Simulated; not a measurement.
`FCO[SiH2]Br` + H₂ → `FCO[SiH3]` + HBr  (hydrogenolysis of the Si–Br bond)

Gas-phase electronic energies from the program, PBE0-D4/def2-TZVP geometries. CCSD(T)/CBS adds triple-zeta CCSD(T) − MP2 to the extrapolated MP2 energy (def2 sets, frozen cores). This one scheme is used for every species. DFT in def2-TZVPP. For Br outer-core shells are correlated without core-valence functions, which leaves a few kJ/mol of doubt a bond. Scalar relativity is left out up to krypton. One conformer a species, not always the lowest.

```csv
level,ΔE (kJ/mol),difference from CCSD(T)/CBS
PBE-D4,86.3,-1.5
PBE0-D4,85.7,-2.1
ωB97X-V,82.6,-5.2
ωB97M-V,85.7,-2.1
B2PLYP,79.9,-7.9
r2SCAN,88.6,0.8
CCSD/def2-TZVPP,76.2,-11.6
CCSD(T)/def2-TZVPP,79.9,-7.9
HF/CBS(def2),68.8,-19.0
MP2/CBS(def2),98.5,10.7
CCSD(T)/CBS,87.8,0
```

Largest T1 diagnostic among the species: 0.012.

The D4 term adds +9.6 kJ/mol with B3LYP and +5.2 kJ/mol with PBE0; it sums over pairs of atoms, weighted by their polarisabilities, and B3LYP, whose exchange is more repulsive, gets the larger term. In def2-TZVPP, CCSD(T) changes the Hartree–Fock value by +10.8 kJ/mol (the triples alone add +3.7 kJ/mol) and MP2 changes it by +21.6 kJ/mol.

B3LYP here is the variant with VWN-RPA as its local correlation; programs differ in this.

CCSD(T)/CBS has its own doubt, a few kJ/mol and more with outer-core shells, so smaller differences from it don't rank the levels.

Wall-clock times of runs on species here (2 to 9 atoms): PBE-D4/def2-TZVPP single point (4 runs), 0.1 to 2.9 s each; CCSD(T)/def2-TZVPP single point (4 runs), 0.1 to 94 s each. They ran on 2 to 4 threads of various AMD EPYC, Arm Neoverse and Intel Xeon processors (where recorded). Some hosts were shared, and the program was a development build.
